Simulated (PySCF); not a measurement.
NICS in rings of unrelated molecules.

Definitions: NICS(0) = −σiso at the ring centroid; NICS(1) = −σiso and NICS(1)zz = −σzz at ±1 Å along the ring normal z. Level: GIAO PBE0/pcSseg-1 (PySCF, non-relativistic, gas phase) on the PBE0-D3(BJ)/def2-SVP geometries, one conformer each. Atom numbers follow the mapped SMILES.

Question: Order these rings by mean NICS(1)zz, lowest (most negative) first (ppm).
A. ring C3–C4–C5–C6–O7 in `[OH:1][CH2:2][c:3]1[cH:4][cH:5][cH:6][o:7]1`
B. ring C2–C3–C4 in `[OH:1][CH:2]1[CH2:3][CH2:4]1`
C. ring C3–C4–C5–N6–C7–C8 in `[O:1]=[CH:2][c:3]1[cH:4][cH:5][n:6][cH:7][cH:8]1`
D. ring C2–C3–C4–C5–S6 in `[Cl:1][c:2]1[cH:3][cH:4][cH:5][s:6]1`
E. ring C2–C3–C4–C5–C6 in `[OH:1][CH:2]1[CH2:3][CH2:4][CH2:5][CH2:6]1`

Answer: C (-28.2), A (-25.9), D (-24.8), B (-20.7), E (-5.2).

| SMILES | ring | NICS(0) | NICS(1) | NICS(1)zz | HOMA | rms pucker (Å) | ring atoms with four or more neighbours |
| --- | --- | --- | --- | --- | --- | --- | --- |
| O=Cc1ccncc1 | 6-membered ring with N; formal bonds all aromatic | -7.4 | -11.4 | -28.2 | 0.99 | 0.00 | 0 |
| OCc1ccco1 | 5-membered ring with O; formal bonds all aromatic | -11.9 | -10.2 | -25.9 | 0.35 | 0.00 | 0 |
| Clc1cccs1 | 5-membered ring with S; formal bonds all aromatic | -12.9 | -10.8 | -24.8 | 0.82 | 0.00 | 0 |
| OC1CC1 | 3-membered carbocycle; formal bonds all single | -41.0 | -8.3 | -20.7 | – | 0.00 | 3 |
| OC1CCCC1 | 5-membered carbocycle; formal bonds all single | -5.1 | -3.7 | -5.2 | – | 0.19 | 5 |

NICS(0) gives another order. The isotropic NICS(1) gives another order. HOMA uses Krygowski's 1993 parameters; it is left out where a ring has a four-coordinate atom, a triple bond, no multiple bond or a kind of bond without parameters. NICS(1) and NICS(1)zz are means over the two faces.

Run times: 5 timed runs behind this (PBE0/pcSseg-1 NMR shielding; inputs of 9 to 16 atoms) needed 6.6 to 20 s of wall time each (median 12 s), on one thread of Intel Xeon at 2.3 GHz (where recorded). Some hosts were shared with other jobs.
